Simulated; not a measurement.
Gas-phase electronic energies from the program, PBE0-D4/def2-TZVP geometries. CCSD(T)/CBS adds triple-zeta CCSD(T) − MP2 to the extrapolated MP2 energy (def2 sets, frozen cores). Functionals use def2-TZVPP.

Consider the redistribution: `F[SiH]1[SiH2]S1` + `B[C@H]1C[Si@H]1Cl` → `Cl[SiH]1[SiH2]S1` + `B[C@@H]1C[Si@@H]1F`.

| level | ΔE (kJ/mol) |
| --- | --- |
| r2SCAN-D4 | 0.8 |
| CCSD/def2-TZVPP | 0.9 |

Question: What does CCSD(T)/CBS give? (Estimate.)

Answer: Computed: +1.1 kJ/mol. The listed levels differ from it by -0.3, -0.2 kJ/mol.

Largest T1 diagnostic among the species: 0.014.

In def2-TZVPP, CCSD(T) changes the Hartree–Fock value by +3.4 kJ/mol (the triples alone add +0.7 kJ/mol) and MP2 changes it by +3.2 kJ/mol.

CCSD(T)/CBS has its own doubt, a few kJ/mol and more with outer-core shells, so smaller differences from it don't rank the levels.

Wall-clock times of runs on species here: CCSD(T)/def2-TZVPP single point (4 runs), 45 s to 3.3 min each. They ran on 2 to 4 threads of various Arm Neoverse processors. Shared hosts; development build.
